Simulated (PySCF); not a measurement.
# Spin-rotation constants: `InChI=1S/C4H7O3.Ga.2H/c1-4(6-2)7-3-5;;;/h3-4H,1H2,2H3;;;/t4-;;;/m1.../s1`

Molfile (atoms numbered from 1):
```
C4H9GaO3
     RDKit          3D

 17 17  0  0  0  0  0  0  0  0999 V2000
   -0.6169    1.1716    1.4920 C   0  0  0  0  0  0  0  0  0  0  0  0
   -0.6533   -0.0535    0.7718 O   0  0  0  0  0  0  0  0  0  0  0  0
   -1.5969   -1.2479   -0.8485 Ga  0  0  0  0  0  4  0  0  0  0  0  0
    0.2704   -1.8733   -0.3093 C   0  0  0  0  0  0  0  0  0  0  0  0
    0.5409   -0.4529    0.1413 C   0  0  1  0  0  0  0  0  0  0  0  0
    0.6672    0.3187   -1.0593 O   0  0  0  0  0  0  0  0  0  0  0  0
    1.5228    1.3315   -1.0871 C   0  0  0  0  0  0  0  0  0  0  0  0
    2.2306    1.6903   -0.1954 O   0  0  0  0  0  0  0  0  0  0  0  0
   -0.4245    2.0228    0.8337 H   0  0  0  0  0  0  0  0  0  0  0  0
   -1.5969    1.2833    1.9516 H   0  0  0  0  0  0  0  0  0  0  0  0
    0.1556    1.1265    2.2648 H   0  0  0  0  0  0  0  0  0  0  0  0
   -2.8765   -1.7280   -0.0852 H   0  0  0  0  0  0  0  0  0  0  0  0
   -1.8782   -0.3797   -2.1141 H   0  0  0  0  0  0  0  0  0  0  0  0
    0.3159   -2.5397    0.5566 H   0  0  0  0  0  0  0  0  0  0  0  0
    1.0322   -2.1843   -1.0245 H   0  0  0  0  0  0  0  0  0  0  0  0
    1.4143   -0.2704    0.7874 H   0  0  0  0  0  0  0  0  0  0  0  0
    1.4863    1.7972   -2.0855 H   0  0  0  0  0  0  0  0  0  0  0  0
  1  2  1  0
  2  3  1  0
  3  4  1  0
  4  5  1  0
  5  6  1  0
  6  7  1  0
  7  8  2  0
  5  2  1  0
  1  9  1  0
  1 10  1  0
  1 11  1  0
  3 12  1  0
  3 13  1  0
  4 14  1  0
  4 15  1  0
  5 16  1  1
  7 17  1  0
M  CHG  2   2   1   3  -1
M  END
```

Level of theory: GIAO PBE/pcSseg-1 magnetisability, rotational g tensor and spin-rotation constants, non-relativistic, gas phase (PySCF 2.14.0). Geometry: GFN2-xTB.

The calculation is non-relativistic, which matters for the atoms heavier than Zn.

Problem. Give the nuclear spin-rotation constants along the inertial axes (H = +C I·J) beside the isotropic shieldings.

Solution. Rotational constants 2.6192, 0.9390, 0.8250 GHz. A star marks the isotopologue with that one atom substituted, in its own axes.
| atom | isotope | Caa (kHz) | Cbb (kHz) | Ccc (kHz) | mean (kHz) | σ (ppm) |
| --- | --- | --- | --- | --- | --- | --- |
| Ga3 | 69Ga | 5.270 | 1.867 | 1.798 | 2.979 | 1231.3 |
| H9 | 1H | -0.168 | -0.077 | -0.015 | -0.086 | 28.0 |
| H10 | 1H | -0.162 | -0.004 | -0.081 | -0.082 | 27.9 |
| H11 | 1H | -0.156 | -0.083 | -0.013 | -0.084 | 27.9 |
| H12 | 1H | -0.009 | -0.023 | -0.056 | -0.029 | 25.6 |
| H13 | 1H | -0.176 | -0.051 | 0.023 | -0.068 | 25.3 |
| H14 | 1H | -0.265 | -0.090 | 0.009 | -0.115 | 29.6 |
| H15 | 1H | -0.271 | 0.015 | -0.093 | -0.116 | 30.3 |
| H16 | 1H | -0.018 | -0.075 | -0.013 | -0.035 | 24.5 |
| H17 | 1H | -0.224 | -0.020 | 0.020 | -0.075 | 23.2 |
| C1 | 13C* | 0.529 | 0.185 | 0.195 | 0.303 | 120.7 |
| O2 | 17O* | -0.372 | -0.139 | -0.090 | -0.200 | 233.7 |
| C4 | 13C* | 0.386 | 0.140 | 0.160 | 0.228 | 155.0 |
| C5 | 13C* | 0.799 | 0.227 | 0.252 | 0.426 | 73.8 |
| O6 | 17O* | -0.774 | -0.256 | -0.247 | -0.426 | 43.9 |
| C7 | 13C* | 1.054 | 0.296 | 0.305 | 0.552 | 20.7 |
| O8 | 17O* | -1.650 | -0.227 | -0.281 | -0.719 | -97.8 |

For the geometry as given, no vibrational averaging.

Problem. How do the rotational constants and the g tensor change when H9, H10, H11, H12, H13, H14, H15, H16, H17 are replaced by deuterium?

Solution. Constants 2.1483, 0.8718, 0.7625 GHz; g -0.0221, -0.0133, -0.0146, against -0.0271, -0.0144, -0.0156 before.

Cost: the PySCF run behind this (17 atoms in its input) needed 96 s of wall time on one thread of Arm Neoverse N1, with a peak memory of 0.79 GiB. The host was shared with other jobs.
